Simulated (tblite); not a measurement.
Parent: `[CH2:1]=[CH:2][O:3][Si@H:4]([Cl:5])[CH2:6][Cl:7]` with C1–C2–O3–Si4 166°, C2–O3–Si4–Cl5 175°, O3–Si4–C6–Cl7 -65°, C3H6Cl2OSi.

Structures optimised with GFN2-xTB, isolated species. One conformer each, not checked by frequencies here.

| coordinate of the parent | value |
| --- | --- |
| C1=C2 | 1.319 Å |
| C2–O3 | 1.359 Å |
| O3–Si4 | 1.614 Å |
| Si4–Cl5 | 1.997 Å |
| Si4–C6 | 1.917 Å |
| C6–Cl7 | 1.790 Å |
| C1–C2–O3 | 121.6° |
| C2–O3–Si4 | 135.4° |
| O3–Si4–Cl5 | 102.9° |
| O3–Si4–C6 | 111.9° |
| Cl5–Si4–C6 | 108.7° |
| Si4–C6–Cl7 | 110.1° |

How does the shared frame change in `[CH2:1]=[CH:2][O:3][Si@@:4]([Cl:5])([CH:6]=[CH2:7])[CH2:8][Cl:9]` with C1–C2–O3–Si4 -5°, C2–O3–Si4–Cl5 -58°, O3–Si4–C6–C7 179°, O3–Si4–C8–Cl9 72°, C5H8Cl2OSi? Atoms pair as C1 = C1, C2 = C2, O3 = O3, Si4 = Si4, Cl5 = Cl5, C6 = C8, Cl7 = Cl9 (parent first).

| parent | relative | value in the relative | change |
| --- | --- | --- | --- |
| C1=C2 | C1=C2 | 1.319 Å | 0.000 |
| C2–O3 | C2–O3 | 1.352 Å | -0.007 |
| O3–Si4 | O3–Si4 | 1.626 Å | +0.012 |
| Si4–Cl5 | Si4–Cl5 | 2.019 Å | +0.022 |
| Si4–C6 | Si4–C8 | 1.912 Å | -0.005 |
| C6–Cl7 | C8–Cl9 | 1.785 Å | -0.005 |
| C1–C2–O3 | C1–C2–O3 | 126.1° | +4.5 |
| C2–O3–Si4 | C2–O3–Si4 | 134.8° | -0.6 |
| O3–Si4–Cl5 | O3–Si4–Cl5 | 111.7° | +8.8 |
| O3–Si4–C6 | O3–Si4–C8 | 101.5° | -10.4 |
| Cl5–Si4–C6 | Cl5–Si4–C8 | 110.3° | +1.6 |
| Si4–C6–Cl7 | Si4–C8–Cl9 | 111.6° | +1.5 |

Of the parent's bonds, Si4–Cl5 changes most (+0.022 Å). Bonds of the relative outside the shared frame: Si4–C6 1.889, C6=C7 1.325 Å. Point group C1 → C1.

How does the shared frame change in `[CH2:1]=[CH:2][O:3][Si@@H:4]([Cl:5])[CH2:6][CH2:7][Cl:8]` with C1–C2–O3–Si4 2°, C2–O3–Si4–Cl5 61°, O3–Si4–C6–C7 -172°, Si4–C6–C7–Cl8 -179°, C4H8Cl2OSi? Atoms pair as C1 = C1, C2 = C2, O3 = O3, Si4 = Si4, Cl5 = Cl5, C6 = C6 (parent first).

| parent | relative | value in the relative | change |
| --- | --- | --- | --- |
| C1=C2 | C1=C2 | 1.319 Å | 0.000 |
| C2–O3 | C2–O3 | 1.352 Å | -0.007 |
| O3–Si4 | O3–Si4 | 1.622 Å | +0.008 |
| Si4–Cl5 | Si4–Cl5 | 2.018 Å | +0.021 |
| Si4–C6 | Si4–C6 | 1.898 Å | -0.019 |
| C1–C2–O3 | C1–C2–O3 | 126.1° | +4.5 |
| C2–O3–Si4 | C2–O3–Si4 | 134.4° | -1.0 |
| O3–Si4–Cl5 | O3–Si4–Cl5 | 111.4° | +8.5 |
| O3–Si4–C6 | O3–Si4–C6 | 102.4° | -9.5 |
| Cl5–Si4–C6 | Cl5–Si4–C6 | 110.4° | +1.7 |

Of the parent's bonds, Si4–Cl5 changes most (+0.021 Å). Bonds of the relative outside the shared frame: C6–C7 1.512, C7–Cl8 1.789 Å. Point group C1 → C1.

The numbers are calculated, not measured.

Cost: 3 timed runs behind this (GFN2-xTB geometry optimisation; inputs of 13 to 17 atoms) took 0.81 to 2 s of wall time each, on one thread of various Arm Neoverse processors. The hosts were shared with other jobs, which can slow a run.
